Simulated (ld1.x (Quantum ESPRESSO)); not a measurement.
# Transferability test, TM potential for Ra (Z = 88)

- Element: radium (Ra)
- Generator: ld1.x (Quantum ESPRESSO) 7.5
- Type: norm-conserving Troullier–Martins (Kleinman–Bylander form)
- Functional: PBE
- Relativity: non-relativistic
- Frozen core: [Xe] 4f14 5d10 6s2
- Valence charge: 8
- Reference configuration: 6p6 6d0 7s0.5 7p0 (charge +1.5)
- Partial waves: 6p (bound): rc 1.95 bohr; 6d (bound, empty): rc 4.15 bohr; 5f channel at -0.2 Ry: rc 4.25 bohr; 7s (bound): rc 3.65 bohr
- Local potential: the s channel
- Core correction: Bessel-smoothed model core inside 1.75 bohr

Energies are relative to the spin-unpolarised reference configuration 6p6 6d0 7s0.5 7p0; without spin polarisation the order of configurations can differ from experiment.

| valence configuration | charge | ΔE all-electron (eV) | error AE − PS (meV) |
| --- | --- | --- | --- |
| 6p6 6d0 7s2 7p0 | 0 | -8.964 | +17 |
| 6p6 6d0 7s1 7p0 | +1 | -4.020 | +1.6 |
| 6p6 6d0 7s0 7p0 | +2 | 5.131 | -0.5 |
| 6p5 6d0 7s2 7p0 | +1 | 12.331 | -177 |
| 6p6 6d0 7s0 7p1 | +1 | -1.886 | -444 |
| 6p6 6d1 7s0 7p0 | +1 | -4.207 | -42 |
| 6p6 6d0 7s0 7p2 | 0 | -5.545 | -582 |

Levels in the configuration 6p6 6d0 7s0 7p0:

```csv
level,all-electron (eV),pseudo (eV)
6p,-28.300,-28.288
```

Timing: the run behind this took 1.1 s (wall time) on one thread (processor not recorded).
